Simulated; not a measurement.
Isolated molecules relaxed with PBE0-D4/def2-TZVP; ΔE leaves out vibrations. CCSD(T)/CBS adds triple-zeta CCSD(T) − MP2 to the extrapolated MP2 energy (def2 sets, frozen cores). This one scheme is used for every species. DFT in def2-TZVPP. One conformer a species, not always the lowest.

`N[SiH2]CS[SiH3]` + CH₃OH → `COCS[SiH3]` + `N[SiH3]`  (substitution at a C–Si bond)

```tsv
level	ΔE (kJ/mol)
r2SCAN-D4	58.2
SCS-MP2/def2-TZVPP	61.1
```

(1) What does CCSD(T)/CBS give? (An estimate is asked.)

Largest T1 diagnostic among the species: 0.012.

Answers

(1) Computed: +65.8 kJ/mol. The listed levels differ from it by -7.6, -4.7 kJ/mol.

In def2-TZVPP, CCSD(T) changes the Hartree–Fock value by +4.7 kJ/mol (the triples alone add −1.1 kJ/mol) and MP2 changes it by +10.3 kJ/mol. From PBE to PBE0 (25 % exact exchange), in def2-TZVPP and without D4, ΔE moves by +4.9 kJ/mol.

CCSD(T)/CBS has its own doubt, a few kJ/mol and more with outer-core shells, so smaller differences from it don't rank the levels.

Wall-clock times of runs on species here: PBE0-D4/def2-TZVP vibrational analysis (2 runs), 15 to 29 s each. They ran on 2 to 4 threads of Arm Neoverse V2 (where recorded). Some shared hosts; development build.
